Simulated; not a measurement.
All-electron atom: Mg III in [Ne] (the NIST ground configuration). All-electron calculation, non-relativistic Kohn-Sham, exchange-only LDA, spin-polarised, spherical densities, point nucleus. Program: a radial shooting solver on a logarithmic mesh with Libxc functionals.

Normalised radial functions P(r) = r R(r), r in bohr:

```
   r/bohr * 2s (the largest magnitude, 1.23, reaches the edge; | marks zero)
 0.004173                             | *
 0.005305                             | *
 0.006744                             |  *
 0.008642                             |  *
  0.01099                             |   *
  0.01397                             |    *
  0.01775                             |     *
  0.02257                             |       *
  0.02892                             |        *
  0.03677                             |         *
  0.04674                             |          *
  0.05942                             |           *
  0.07554                             |           *
  0.09603                             |          *
   0.1231                             |       *
   0.1564                             |   *
   0.1989                          *  |
   0.2528                   *         |
   0.3214           *                 |
   0.4118     *                       |
   0.5236  *                          |
   0.6656   *                         |
   0.8461        *                    |
    1.076              *              |
    1.378                     *       |
    1.752                         *   |
    2.228                            *|
    2.832                             *
      3.6                             *
    4.613                             *
    5.864                             *
    7.455                             *
```

2s: eigenvalue -97.198 eV, 1 radial node at r = 0.180 bohr, <r> = 0.701 bohr, 90 % of the charge inside 1.12 bohr.

Run time: the calculation behind this took 3.2 s of wall time on one thread (processor not recorded).
